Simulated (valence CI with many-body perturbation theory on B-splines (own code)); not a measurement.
**E1 transitions of Ac LXXVI**

Level of theory: configuration interaction combined with many-body perturbation theory (CI+MBPT): four valence electrons over a frozen Dirac-Fock core [Ne], radial functions for each j: 11 s, 11 p, 10 d, 8 f, 5 g, 2 h, with the one-electron correlation potential Σ1 (screened to all orders), the two-electron term Σ2, the three-electron term Σ3, Breit, model QED; selected single and double excitations, second order for the rest, scaled by the run's own slope (own B-spline code, finite nucleus).

The last digits are not significant, and no measured levels were compared; by estimate large intervals hold to a few tenths of a per cent, small ones and those within an open d or f shell to about a per cent. Among the levels kept, up to 590 cm⁻¹ of a level comes from second order outside the variational space, and about a tenth of that is noise between levels of different J, which matters for small intervals.

Lines 151 to 200 of 552 in falling wavelength, among levels below 3556.8 eV, chosen from the strongest by gf and those to the six lowest levels. Wavelengths and rates use the calculated energies. Electric multipoles are in the length gauge, E1 and E2 with the static RPA response of the core. Weak lines are less certain than strong ones. Lines between different terms over intervals too small for the method are left out, as are lines whose strength nearly cancels. The highest levels of a list are the least certain.

Levels are named by their leading jj configuration (3d3/2^4 stands for four electrons in 3d with j = 3/2), which in mixed levels can hold well under half, so a name can repeat and another be missing. Letters in brackets count levels of one name in rising energy.

```tsv
λ vac (Å)	Upper	Lower	A (s⁻¹)	log gf	Branch %
25.17	(3s^2 3p3/2 3d5/2) J=1	(3s^2 3p3/2^2) J=0	8.05e+11	-0.64	75.8
25.12	(3s^2 3d3/2 3d5/2) J=2	(3s^2 3p3/2 3d3/2) J=1	5.34e+11	-0.60	2.4
25.12	(3p1/2^2 3d3/2 3d5/2) J=4	(3p1/2^2 3p3/2 3d3/2) J=3	4.38e+11	-0.43	49.2
25.10	(3s 3p1/2 3d5/2^2) J=3 [a]	(3s 3p1/2 3p3/2 3d5/2) J=2 [b]	1.49e+11	-1.01	9.9
25.09	(3p1/2^2 3d3/2 3d5/2) J=1	(3p1/2^2 3p3/2 3d3/2) J=1	2.71e+11	-1.12	29.6
25.08	(3s 3p1/2^2 3d5/2) J=3	(3s 3p1/2^2 3p3/2) J=2	5.91e+11	-0.41	87.8
25.08	(3s 3p3/2^2 3d5/2) J=3 [b]	(3s 3p3/2^3) J=2	1.88e+11	-0.91	1.4
25.08	(3s^2 3p1/2 3d5/2) J=2	(3s^2 3p1/2 3p3/2) J=1	7.44e+11	-0.45	87.7
25.04	(3s 3p3/2^2 3d5/2) J=2 [a]	(3s 3p3/2^3) J=2	1.04e+12	-0.31	16.2
25.04	(3s 3p1/2 3p3/2 3d5/2) J=1 [c]	(3s 3p1/2 3p3/2^2) J=1 [a]	5.96e+11	-0.77	22.4
25.04	(3p1/2^2 3p3/2 3d5/2) J=3	(3p1/2^2 3p3/2^2) J=2	7.91e+11	-0.28	22.4
25.02	(3s 3p1/2 3d5/2^2) J=0	(3s 3p1/2 3p3/2 3d5/2) J=1 [b]	9.05e+11	-1.07	50.3
25.01	(3s 3p1/2 3p3/2 3d5/2) J=2 [b]	(3s 3p1/2 3p3/2^2) J=3	1.89e+11	-1.05	5.7
25.00	(3s 3p1/2 3d3/2 3d5/2) J=4 [a]	(3s 3p1/2 3p3/2 3d3/2) J=3 [a]	5.29e+11	-0.35	59.2
24.99	(3s 3p1/2 3p3/2 3d5/2) J=2 [c]	(3s 3p1/2 3p3/2^2) J=1 [a]	7.63e+11	-0.45	19.6
24.97	(3p1/2^2 3d5/2^2) J=2	(3s 3p1/2 3d3/2 3d5/2) J=2 [b]	3.27e+11	-0.82	21.0
24.93	(3s 3p1/2 3d5/2^2) J=2 [a]	(3s 3p1/2 3p3/2 3d5/2) J=3 [a]	2.13e+11	-1.00	13.0
24.92	(3s 3p1/2 3p3/2 3d5/2) J=3 [a]	(3s 3p1/2 3p3/2^2) J=2 [a]	9.22e+11	-0.22	80.1
24.92	(3s 3p1/2 3d3/2 3d5/2) J=2 [d]	(3s 3p1/2 3p3/2 3d3/2) J=1 [b]	4.76e+11	-0.65	3.6
24.91	(3s 3p1/2 3d3/2 3d5/2) J=3 [a]	(3s 3p1/2 3p3/2 3d3/2) J=2 [a]	6.45e+11	-0.38	76.7
24.89	(3s 3p1/2 3d3/2 3d5/2) J=5	(3s 3p1/2 3p3/2 3d3/2) J=4	6.60e+11	-0.17	90.7
24.88	(3s^2 3d3/2 3d5/2) J=1	(3s^2 3p3/2 3d3/2) J=0	4.16e+11	-0.94	2.0
24.87	(3s 3p1/2 3d5/2^2) J=3 [a]	(3s 3p1/2 3p3/2 3d5/2) J=4 [b]	1.30e+11	-1.08	8.6
24.85	(3s 3p1/2 3p3/2 3d5/2) J=2 [c]	(3s 3p1/2 3p3/2^2) J=2 [b]	2.89e+11	-0.87	7.4
24.85	(3s 3p1/2 3p3/2 3d5/2) J=3 [d]	(3s 3p1/2 3p3/2^2) J=2 [b]	9.13e+11	-0.23	10.4
24.85	(3s 3p1/2 3d3/2 3d5/2) J=4 [c]	(3s 3p1/2 3p3/2 3d3/2) J=3 [c]	2.79e+11	-0.63	1.6
24.84	(3s^2 3d3/2 3d5/2) J=1	(3s^2 3p3/2 3d3/2) J=1	3.86e+11	-0.97	1.8
24.84	(3s 3p1/2 3p3/2 3d5/2) J=1 [b]	(3s 3p1/2 3p3/2^2) J=0	4.68e+11	-0.89	12.3
24.82	(3s 3p1/2 3d3/2 3d5/2) J=2 [a]	(3s 3p1/2 3p3/2 3d3/2) J=2 [a]	2.86e+11	-0.88	12.4
24.80	(3s 3p3/2^2 3d5/2) J=2 [c]	(3s 3p3/2^3) J=1	1.54e+12	-0.15	6.8
24.73	(3p1/2^2 3d3/2 3d5/2) J=3	(3s 3p1/2 3d3/2^2) J=2 [a]	2.88e+11	-0.73	35.5
24.73	(3s 3p1/2 3d3/2 3d5/2) J=1 [a]	(3s 3p1/2 3p3/2 3d3/2) J=1 [a]	3.58e+11	-1.01	36.4
24.72	(3s 3p1/2 3d3/2 3d5/2) J=4 [b]	(3s 3p1/2 3p3/2 3d3/2) J=4	1.10e+11	-1.04	6.7
24.71	(3s 3p1/2 3d5/2^2) J=1 [b]	(3s 3p1/2 3p3/2 3d5/2) J=2 [c]	3.55e+11	-1.01	16.3
24.71	(3p1/2^2 3d5/2^2) J=4	(3s 3p1/2 3d3/2 3d5/2) J=3 [a]	1.33e+11	-0.96	10.0
24.67	(3s 3p1/2 3d5/2^2) J=1 [b]	(3s 3p1/2 3p3/2 3d5/2) J=1 [c]	3.58e+11	-1.01	16.5
24.65	(3p1/2^2 3d3/2 3d5/2) J=1	(3p1/2^2 3p3/2 3d3/2) J=0	2.78e+11	-1.12	30.4
24.64	(3s^2 3d3/2 3d5/2) J=4	(3s^2 3p3/2 3d3/2) J=3	8.17e+11	-0.17	4.7
24.62	(3s 3p1/2 3d5/2^2) J=3 [a]	(3s 3p1/2 3p3/2 3d5/2) J=3 [b]	6.91e+11	-0.36	46.0
24.61	(3p1/2^2 3d5/2^2) J=0	(3p1/2^2 3p3/2 3d5/2) J=1	1.17e+12	-0.97	65.1
24.60	(3s^2 3p3/2 3d5/2) J=3	(3s^2 3p3/2^2) J=2	1.44e+12	-0.04	99.5
24.58	(3s 3p1/2 3d3/2 3d5/2) J=1 [a]	(3s 3p1/2 3p3/2 3d3/2) J=0 [a]	4.29e+11	-0.93	43.7
24.57	(3s^2 3d5/2^2) J=0	(3s^2 3p3/2 3d5/2) J=1	1.91e+12	-0.76	94.7
24.52	(3p1/2^2 3d5/2^2) J=4	(3p1/2^2 3p3/2 3d5/2) J=4	2.56e+11	-0.68	19.1
24.49	(3s 3p1/2 3d5/2^2) J=2 [b]	(3s 3p1/2 3p3/2 3d5/2) J=2 [b]	4.59e+11	-0.69	22.4
24.48	(3s 3p1/2 3d3/2 3d5/2) J=2 [b]	(3s 3p1/2 3p3/2 3d3/2) J=1 [a]	2.76e+11	-0.91	7.8
24.41	(3s 3p1/2 3p3/2 3d5/2) J=4 [c]	(3s 3p1/2 3p3/2^2) J=3	5.95e+11	-0.32	10.8
24.36	(3s 3p1/2 3d5/2^2) J=2 [a]	(3s 3p1/2 3p3/2 3d5/2) J=2 [a]	9.62e+11	-0.37	59.0
24.35	(3s 3p1/2 3d3/2 3d5/2) J=4 [c]	(3s 3p1/2 3p3/2 3d3/2) J=3 [b]	4.59e+11	-0.44	2.6
24.35	(3s 3p1/2 3d5/2^2) J=5	(3s 3p1/2 3p3/2 3d5/2) J=5	3.69e+11	-0.44	30.1
```

Task: How does gf follow from A for the line at 25.02 Å?

Result: gf = 1.4992 × (2J+1)_upper × A / σ², with σ = 3997219 cm⁻¹ and 2J+1 = 1: gf = 0.0849.

The run behind this took 2.2 min of wall time on one thread of Intel Xeon Platinum 8488C (Sapphire Rapids). The host was shared with other jobs, which can slow a run.
